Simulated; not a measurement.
Minus the highest occupied eigenvalue as an estimate of the ionisation energy, Rh40+ to Rh44+. The LB94 potential has the -1/r tail that LDA and GGA lack but no energy functional. Method: Dirac Kohn-Sham, LB94 model potential, spin-unpolarised, spherical densities, finite nucleus; open shells fill j = l - 1/2 first; Fermi nuclear charge, rms radius 4.4945 fm; computed with a radial shooting solver on a logarithmic mesh with Libxc functionals.

species	configuration	HOMO	-e(HOMO) (eV)	<r> (bohr)	IE, NIST (eV)	kind
Rh40+	[He] 2s2 2p1	2p1/2	6136.0	0.112	6161	semi-emp.
Rh41+	[He] 2s2	2s1/2	6437.5	0.133	6444	semi-emp.
Rh42+	[He] 2s1	2s1/2	6610.0	0.132	6623.3	theory
Rh43+	[He]	1s1/2	27441	0.0324	27487.0	theory
Rh44+	1s1	1s1/2	28137	0.0322	28312.0	theory

Reference values: NIST Atomic Spectra Database (exp. = measured, semi-emp. = semi-empirical, theory = theoretical value adopted there). Spin polarisation and multiplet splitting are left out.

Beside tabulated values, note that spin-unpolarised runs miss the spin-polarisation part of the exchange energy of open shells.

Cost: 5 timed runs behind this took 0.01 to 0.03 s of wall time each (median 0.02 s), on one thread (processor not recorded).
